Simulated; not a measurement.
Gas-phase electronic energies from the program, PBE0-D4/def2-TZVP geometries. CBS: MP2 limit from def2 TZ/QZ plus the TZ coupled-cluster correction, frozen cores. DFT in def2-TZVPP. def2 core potentials past Kr. For I, Sn outer-core shells are correlated without core-valence functions, which leaves a few kJ/mol of doubt a bond. One conformer a species, not always the lowest.

`[CH3][Sn]([NH2])([F])[F]` + `[CH3][Al]([Cl])[I]` → `[CH3][Sn]([F])([F])[I]` + `[CH3][Al]([NH2])[Cl]`  (redistribution)

```csv
level,ΔE (kJ/mol)
CAM-B3LYP-D4,-50.6
ωB97X-V,-44.0
BHLYP,-51.2
HF/def2-TZVPP,-47.5
SCS-MP2/def2-TZVPP,-39.9
CCSD/def2-TZVPP,-39.8
CCSD(T)/def2-TZVPP,-38.4
HF/def2-QZVPP,-50.4
```

(1) What does CCSD(T)/CBS give? (Estimate.)

Largest T1 diagnostic among the species: 0.013.

Answers

(1) The program gave: -45.0 kJ/mol. The listed levels differ from it by -5.6, 1.0, -6.2, -2.5, 5.1, 5.2, 6.6, -5.4 kJ/mol.

In def2-TZVPP, CCSD(T) changes the Hartree–Fock value by +9.1 kJ/mol (the triples alone add +1.4 kJ/mol) and MP2 changes it by +8.9 kJ/mol. Leaving LDA and LC-ωPBE aside and taking each functional with its dispersion term where it has one, the values, not all of them listed here, spread over 11.8 kJ/mol, from BLYP-D4 to PBE-QIDH.

CCSD(T)/CBS has its own doubt, a few kJ/mol and more with outer-core shells, so smaller differences from it don't rank the levels.

Wall-clock times of runs on species here (7 to 10 atoms): LC-wPBE/def2-TZVPP single point, 0.95 s on 4 threads; PBE0-D4/def2-TZVP vibrational analysis (4 runs), 55 s to 2.3 min each on 2 to 4 threads. They ran on AMD EPYC 9R45 or Arm Neoverse V2 (where recorded). Some hosts were shared, and the program was a development build.
